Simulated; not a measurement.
System: AlPOH6, charge 0, singlet. AlPOH6 (SMILES P.[OH][AlH2]).
B3LYP-D3(BJ)/def2-TZVP minimum from the program:
```xyz
9

Al    -0.8315     0.0056     0.8103
H     -0.4243    -1.1133     1.8636
H     -2.1762    -0.0955    -0.0192
O     -0.1998     1.5984     1.0102
H      0.4302     1.8095     1.6999
P      0.7408    -0.7216    -1.1433
H      2.1343    -0.7583    -0.9370
H      0.7313     0.0930    -2.2920
H      0.6005    -1.9714    -1.7800
```
Charge 0, spin multiplicity 1.

Total energies in cc-pV(D+d)Z, 20 correlated electrons, 11 frozen orbitals. Radicals and triplets start from unrestricted determinants; spin-orbit coupling is neglected. Cores are frozen in correlated methods. No relativity.

| method | program | energy (Eh) | minus CCSDT(Q) (mEh) |
|---|---|---|---|
| HF | unnamed code | -661.06067 | 459.75 |
| MP2 | unnamed code | -661.46022 | 60.20 |
| CCSD | unnamed code | -661.50895 | 11.47 |
| CCSD(T) | unnamed code | -661.51843 | 1.99 |
| CCSDT(Q) | unnamed code | -661.52042 | 0.00 |

Rough core times of the program's runs on a shared machine: CCSD(T) under 20 s, CCSDT(Q) 30 min.
